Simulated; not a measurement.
A set of 12 reactions (group exchange), with CCSD(T)/CBS values in kJ/mol:

| reaction | ΔE |
| --- | --- |
| `[CH3][Sn]([NH2])([F])[F]` + `OC(O)Br` → `[CH3][Sn]([F])([F])[Br]` + `NC(O)O` | -114.8 |
| `C=C(Br)CF` + CH₄ → `C=C(Br)CC` + H–F | -47.9 |
| `C=N[SiH](C)F` + BH₃ → `B[SiH](C)N=C` + H–F | 173.3 |
| `C=CC[Si](F)(F)F` + `CCCCCCCCC` → `C=CCCCCCCCCCC` + `F[SiH](F)F` | 49.0 |
| `B[SiH]([GeH3])C#N` + `CCO` → `CC(O)C#N` + `B[SiH2][GeH3]` | 52.5 |
| `CC(F)(F)[SiH3]` + `C[Se][SiH2]O` → `O[SiH2][Se][SiH3]` + `CC(C)(F)F` | -138.6 |
| `CB(O)[SiH2][AlH2]` + SiH₄ → `CB(O)[SiH2][SiH3]` + `[AlH3]` | 8.2 |
| `C=N[SiH](C)F` + `C=C(O)F` → `C=N[SiH](F)F` + `C=C(C)O` | -184.8 |
| `S[SiH2][SnH2][SH]` + CH₄ → `[CH3][SnH2][SiH2]S` + H₂S | 88.1 |
| `[CH3][Sn]([NH2])([F])[F]` + `OC(O)Cl` → `[CH3][SnH]([NH2])[F]` + `OC(O)(F)Cl` | 118.8 |
| `BCCS` + `[CH3][Al]([NH2])[SiH2]F` → `[BH2][Al]([CH3])[SiH2]F` + `NCCS` | 200.1 |
| `F[SiH](F)N[SiH2]Cl` + `C=C` → `C=C[SiH](F)N[SiH2]Cl` + H–F | 141.6 |

Gas-phase electronic energies from the program, PBE0-D4/def2-TZVP geometries. CCSD(T)/CBS adds triple-zeta CCSD(T) − MP2 to the extrapolated MP2 energy (def2 sets, frozen cores). This one scheme is used for every species. Functionals use def2-TZVPP. B3LYP here is the variant with VWN-RPA as its local correlation; programs differ in this. Elements past krypton have def2 core potentials. For Br, Ge, Se, Sn outer-core shells are correlated without core-valence functions, which leaves a few kJ/mol of doubt a bond. Scalar relativity is left out up to krypton. Each species was taken in one conformer, which may not be the lowest.

**Question.** Give the mean, mean absolute and largest difference (level minus CCSD(T)/CBS, kJ/mol) for: PBE-D4, r2SCAN-D4, PBE0-D4, B3LYP-D4, ωB97X-V, B2PLYP, PBE, r2SCAN, PBE0, MP2/def2-TZVPP, SCS-MP2/def2-TZVPP, HF/def2-QZVPP, SCS-MP2/def2-QZVPP, HF/CBS(def2). (Estimate.)

**Answer.** The calculation gave: 
| level | mean | mean absolute | largest |
| --- | --- | --- | --- |
| PBE-D4 | 1.3 | 11.2 | 27.5 |
| r2SCAN-D4 | 3.9 | 6.7 | 18.1 |
| PBE0-D4 | -1.0 | 8.0 | 20.3 |
| B3LYP-D4 | 4.6 | 6.0 | 17.5 |
| ωB97X-V | 1.6 | 6.1 | 16.5 |
| B2PLYP | 5.2 | 5.7 | 15.6 |
| PBE | 3.2 | 11.0 | 27.7 |
| r2SCAN | 4.6 | 7.4 | 19.6 |
| PBE0 | 0.8 | 7.9 | 20.3 |
| MP2/def2-TZVPP | 0.1 | 3.6 | 9.4 |
| SCS-MP2/def2-TZVPP | 1.7 | 3.7 | 10.9 |
| HF/def2-QZVPP | 4.9 | 12.7 | 34.1 |
| SCS-MP2/def2-QZVPP | 2.0 | 3.6 | 11.2 |
| HF/CBS(def2) | 5.0 | 12.8 | 34.3 |

The largest T1 diagnostic in the set is 0.014, for `CB(O)[SiH2][AlH2]` (customary mark 0.02).

CCSD(T)/CBS is a level of theory with its own doubt, and the functionals carry their triple-zeta basis error, so these figures describe this set and don't rank the functionals.

Wall-clock times of runs on species here (2 to 36 atoms): PBE-D4/def2-TZVPP single point (43 runs), 0.2 to 8 s each on 2 to 11 threads, plus one NVIDIA H100 GPU for 3 of the runs; B3LYP-D4/def2-TZVPP single point (43 runs), 0.25 to 9.5 s each on 2 to 11 threads, plus one NVIDIA H100 GPU for 3 of the runs; MP2/def2-QZVPP single point (36 runs), 4.6 to 40 s each on 2 to 11 threads, plus one NVIDIA H100 GPU for 3 of the runs; CCSD(T)/def2-TZVPP single point (43 runs), 0.25 s to 16 min each on 2 to 11 threads, plus one NVIDIA H100 GPU for 3 of the runs. They ran on various AMD EPYC, Arm Neoverse and Intel Xeon processors (where recorded). Some hosts and some GPUs were shared, so the times are rough. The program was a development build.
